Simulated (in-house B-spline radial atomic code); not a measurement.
# Binding energies in No⁴⁺

NIST's tabulated ground configuration is [Rn] 5f12; each binding energy is the energy of the ion with one electron taken from that subshell, relaxed, less that of the parent. Level of theory: Dirac-Hartree-Fock, average of configuration, Fermi nucleus of rms radius 5.89892 fm; calculated with an all-electron radial atomic-structure program (B-spline basis). Energies include first-order Breit, QED and recoil terms.

```json
{"subshell": "1s", "X-ray name": "K", "binding energy (eV)": "149258", "-ε (eV)": "150439.3", "relaxation (eV)": "116.1"}
{"subshell": "2s", "X-ray name": "L1", "binding energy (eV)": "29289.3", "-ε (eV)": "29516.3", "relaxation (eV)": "69.5"}
{"subshell": "2p1/2", "X-ray name": "L2", "binding energy (eV)": "28314.5", "-ε (eV)": "28551.2", "relaxation (eV)": "76.3"}
{"subshell": "3s", "X-ray name": "M1", "binding energy (eV)": "7743.2", "-ε (eV)": "7817.9", "relaxation (eV)": "40.3"}
{"subshell": "3p1/2", "X-ray name": "M2", "binding energy (eV)": "7297.8", "-ε (eV)": "7374.3", "relaxation (eV)": "42.3"}
{"subshell": "3p3/2", "X-ray name": "M3", "binding energy (eV)": "5771", "-ε (eV)": "5825.6", "relaxation (eV)": "37.5"}
{"subshell": "3d3/2", "X-ray name": "M4", "binding energy (eV)": "5089.5", "-ε (eV)": "5143.7", "relaxation (eV)": "41.7"}
{"subshell": "3d5/2", "X-ray name": "M5", "binding energy (eV)": "4804", "-ε (eV)": "4852.9", "relaxation (eV)": "40.2"}
{"subshell": "4s", "X-ray name": "N1", "binding energy (eV)": "2162.1", "-ε (eV)": "2191.0", "relaxation (eV)": "20.0"}
{"subshell": "4p1/2", "X-ray name": "N2", "binding energy (eV)": "1954.1", "-ε (eV)": "1982.9", "relaxation (eV)": "20.3"}
{"subshell": "4p3/2", "X-ray name": "N3", "binding energy (eV)": "1532.5", "-ε (eV)": "1554.0", "relaxation (eV)": "17.8"}
{"subshell": "4d3/2", "X-ray name": "N4", "binding energy (eV)": "1207.6", "-ε (eV)": "1228.1", "relaxation (eV)": "18.3"}
{"subshell": "4d5/2", "X-ray name": "N5", "binding energy (eV)": "1133.6", "-ε (eV)": "1152.4", "relaxation (eV)": "17.6"}
{"subshell": "5s", "X-ray name": "O1", "binding energy (eV)": "552.3", "-ε (eV)": "563.1", "relaxation (eV)": "8.5"}
{"subshell": "5p1/2", "X-ray name": "O2", "binding energy (eV)": "463.9", "-ε (eV)": "474.1", "relaxation (eV)": "8.2"}
{"subshell": "5p3/2", "X-ray name": "O3", "binding energy (eV)": "354.7", "-ε (eV)": "362.1", "relaxation (eV)": "6.6"}
{"subshell": "5d3/2", "X-ray name": "O4", "binding energy (eV)": "223.8", "-ε (eV)": "229.8", "relaxation (eV)": "5.8"}
{"subshell": "5d5/2", "X-ray name": "O5", "binding energy (eV)": "207.4", "-ε (eV)": "212.8", "relaxation (eV)": "5.4"}
{"subshell": "6s", "X-ray name": "P1", "binding energy (eV)": "121.1", "-ε (eV)": "123.1", "relaxation (eV)": "1.5"}
{"subshell": "6p1/2", "X-ray name": "P2", "binding energy (eV)": "90.99", "-ε (eV)": "92.65", "relaxation (eV)": "1.30"}
{"subshell": "6p3/2", "X-ray name": "P3", "binding energy (eV)": "71.03", "-ε (eV)": "71.89", "relaxation (eV)": "0.76"}
{"subshell": "5f", "X-ray name": "-", "binding energy (eV)": "59.9", "-ε (eV)": "62.96", "relaxation (eV)": "3.24"}
```

Relaxation = -ε minus the binding energy without Breit, QED and recoil terms.

Emission lines follow as differences of binding energies, with λ = 12398.42 eV·Å / E:

```tsv
line	holes	energy (eV)	wavelength (Å)
K-L2	1s → 2p1/2	120943.1	0.10251
K-M3	1s → 3p3/2	143486.6	0.086408
L2-M4	2p1/2 → 3d3/2	23225.0	0.53384
L1-M3	2s → 3p3/2	23518.3	0.52718
L2-N4	2p1/2 → 4d3/2	27106.9	0.45739
```

Task: What does it cost to remove both a 5p3/2 and a 6s electron?

Result: 494.45 eV, which is 18.62 eV more than the two single binding energies together.

Task: What does it cost to remove both a 6p3/2 and a 6p1/2 electron?

Result: 176.71 eV, which is 14.69 eV more than the two single binding energies together.

Task: What does it cost to remove both a 5d5/2 and a 6p3/2 electron?

Result: 294.57 eV, which is 16.14 eV more than the two single binding energies together.

Cost: 39 timed runs behind this needed 2 to 3 s of wall time each (median 2.7 s), on one thread (processor not recorded).
